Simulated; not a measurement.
Reactions of `OB(F)[SiH2]S`.

Computed with an electronic-structure code on PBE0-D4/def2-TZVP structures; ΔE is electronic, products minus reactants. CCSD(T)/CBS adds triple-zeta CCSD(T) − MP2 to the extrapolated MP2 energy (def2 sets, frozen cores). This one scheme is used for every species. DFT in def2-TZVPP. B3LYP here is the variant with VWN-RPA as its local correlation; programs differ in this. def2 core potentials past Kr. For Br, Hf, Se outer-core shells are correlated without core-valence functions, which leaves a few kJ/mol of doubt a bond. Scalar relativity is left out up to krypton. One conformer a species, not always the lowest.

```csv
reaction,CCSD/CBS(def2) (kcal/mol),r2SCAN-D4 (kcal/mol),B3LYP-D4 (kcal/mol)
`OB(F)[SiH2]S` + `OBS[SiH3]` → `[SiH3]S[SiH2]S` + `OBB(O)F`,0.8,3.4,2.4
`OB(F)[SiH2]S` + `CO[SiH3]` → `[SiH3]S` + `CO[SiH2]B(O)F`,-0.7,-1.1,-0.7
`OB(F)[SiH2]S` + `C[SiH2]N(C)C` → `CN(C)B(O)F` + `C[SiH2][SiH2]S`,-18.4,-19.8,-18.5
`OB(F)[SiH2]S` + `COC=O` → `O=COC[SiH2]S` + `OBF`,-1.3,-0.5,-1.0
`OB(F)[SiH2]S` + `C=C=CCCl` → `FB(CCl)[SiH2]S` + `C=C=CO`,47.2,44.8,45.1
`OB(F)[SiH2]S` + `C=NC[SeH]` → `S[SiH2]C[SeH]` + `C=NB(O)F`,-32.1,-31.3,-30.8
`OB(F)[SiH2]S` + `OP[SiH3]` → `OB(F)[SiH3]` + `OP([SiH3])S`,6.5,4.1,4.5
`OB(F)[SiH2]S` + `CCCF` → `CCC[SiH2]S` + `OB(F)F`,-56.9,-55.4,-54.2
`OB(F)[SiH2]S` + `[F][Hf]([F])([F])[Br]` → `OB(F)[SiH2]Br` + `[F][Hf]([F])([F])[SH]`,6.9,6.6,6.7
```

(1) Give the CCSD(T)/CBS values in the same order. (An estimate is asked.)

Largest T1 diagnostic: 0.016, for `[F][Hf]([F])([F])[SH]`.

Results:

(1) The program gave: 1.2, -0.7, -18.3, -1.4, 46.4, -31.4, 5.6, -56.6, 6.6 kcal/mol.

Wall times of runs on species here (5 to 16 atoms): PBE0-D4/def2-TZVPP single point (28 runs), 0.75 to 15 s each on 2 to 4 threads, plus one NVIDIA H100 GPU for 4 of the runs; PBE0-D4/def2-TZVP vibrational analysis (20 runs), 20 s to 2.6 min each on 2 to 4 threads, plus one NVIDIA H100 GPU for 2 of the runs. They ran on various AMD EPYC, Arm Neoverse and Intel Xeon processors (where recorded). Some hosts and some GPUs were shared, so the times are rough. The program was a development build.
